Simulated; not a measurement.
Reactions of C2H6OS, SMILES `CC(O)S`.

Calculated with an electronic-structure code (gas phase, PBE0-D4/def2-TZVP geometries, no zero-point term in ΔE). CBS: MP2 limit from def2 TZ/QZ plus the TZ coupled-cluster correction, frozen cores. This one scheme is used for every species, atoms too. DFT in def2-TZVPP. Open shells (•) are unrestricted, without spin–orbit coupling. Spin–orbit coupling would lower the free atoms: a little for C, O, S. Each species was taken in one conformer, which may not be the lowest.

```
                                             reaction  CCSD/CBS(def2) (kcal/mol)  B2PLYP (kcal/mol)  ωB97M-V (kcal/mol)  PBE0-D4 (kcal/mol)
              `CC(O)S` + `CN1BC1` → `CCN1BC1` + `OCS`                        1.3                1.4                 1.7                 1.4
                          `CC(O)S` + H₂ → `OCS` + CH₄                      -13.6              -14.5               -12.9               -13.3
`CC(O)S` + `NB(F)[SiH2]Cl` → `CNB(F)[SiH2]Cl` + `OCS`                       10.4                9.8                10.6                 9.9
          `CC(O)S` + `O[SiH3]` → `CC(O)O[SiH3]` + H₂S                       -1.0               -1.4                -1.7                -1.2
                                 `CC(O)S` → `CS(C)=O`                       14.9               12.7                14.6                12.5
                 `CC(O)S` → `[CH2]` (triplet) + `OCS`                      104.8              104.9               108.2               106.7
          `CC(O)S` + `O[SiH3]` → `OC(S)O[SiH3]` + CH₄                        3.5                2.1                 1.4                 1.4
                      `CC(O)S` + H–F → `CC(F)S` + H₂O                       -2.5               -3.6                -3.6                -3.0
                          `CC(O)S` + H₂ → `CCS` + H₂O                      -25.5              -24.2               -22.9               -23.7
                     `CC(O)S` → 2 C• + 6 H• + O• + S•                      856.7              857.5               872.5               870.8
```

Task: Give the CCSD(T)/CBS values in the same order. (Estimate.)

Result: the program gave: 1.6, -12.5, 10.6, -0.6, 13.7, 107.8, 3.1, -2.3, -24.4, 869.8 kcal/mol.

Largest T1 diagnostic: 0.015, for `CS(C)=O`.

Wall-clock times of runs on species here (2 to 13 atoms): PBE0-D4/def2-TZVPP single point (18 runs), 0.05 to 7 s each on 2 to 4 threads, plus one NVIDIA H100 GPU for one of the runs; wB97M-V/def2-TZVPP single point (18 runs), 0.15 to 20 s each on 2 to 4 threads, plus one NVIDIA H100 GPU for one of the runs; PBE0-D4/def2-TZVP relaxation (18 runs), 0.15 to 48 s each on 2 to 4 threads, plus one NVIDIA H100 GPU for one of the runs; PBE0-D4/def2-TZVP vibrational analysis (14 runs), 0.15 s to 4.3 min each on 2 to 4 threads. They ran on various AMD EPYC, Arm Neoverse and Intel Xeon processors (where recorded). Some hosts and some GPUs were shared with other jobs. The program was a development build.
